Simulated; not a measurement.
`[Cl][SnH3]` + `C=C[SiH2][SiH](F)F` → `C=C[SiH2][SnH3]` + `F[SiH](F)Cl`  (redistribution)

Isolated molecules relaxed with PBE0-D4/def2-TZVP; ΔE leaves out vibrations. CCSD(T)/CBS is the MP2 limit (def2-TZVPP, def2-QZVPP) plus CCSD(T) − MP2 in def2-TZVPP, frozen cores. Functionals use def2-TZVPP. B3LYP here is the variant with VWN-RPA as its local correlation; programs differ in this. Elements past krypton have def2 core potentials. For Sn outer-core shells are correlated without core-valence functions, which leaves a few kJ/mol of doubt a bond. One conformer a species, not always the lowest.

```tsv
level	ΔE (kJ/mol)	difference from CCSD(T)/CBS
r2SCAN-D4	-54.7	1.1
PBE0-D4	-51.8	4.0
B3LYP-D4	-48.1	7.7
ωB97X-V	-47.6	8.2
B2PLYP	-52.6	3.2
PBE	-48.3	7.5
r2SCAN	-54.6	1.2
PBE0	-51.0	4.8
B3LYP	-46.5	9.3
HF/def2-TZVPP	-42.0	13.8
CCSD(T)/def2-TZVPP	-57.6	-1.8
HF/def2-QZVPP	-41.3	14.5
MP2/def2-QZVPP	-63.9	-8.1
SCS-MP2/def2-QZVPP	-56.4	-0.6
HF/CBS(def2)	-41.2	14.6
MP2/CBS(def2)	-63.4	-7.6
CCSD(T)/CBS	-55.8	0
```

Largest T1 diagnostic among the species: 0.013.

In def2-TZVPP, CCSD(T) changes the Hartree–Fock value by −15.6 kJ/mol (the triples alone add −1.3 kJ/mol) and MP2 changes it by −23.2 kJ/mol.

CCSD(T)/CBS has its own doubt, a few kJ/mol and more with outer-core shells, so smaller differences from it don't rank the levels.

Wall-clock times of runs on species here (5 to 12 atoms): PBE0-D4/def2-TZVPP single point (4 runs), 1.1 to 3.4 s each on 2 to 4 threads, plus one NVIDIA H100 GPU for one of the runs; PBE0-D4/def2-TZVP vibrational analysis (2 runs), 15 to 52 s each on 2 threads. They ran on AMD EPYC 7R13 or Intel Xeon 6975P-C (where recorded). Some hosts and some GPUs were shared, so the times are rough. The program was a development build.
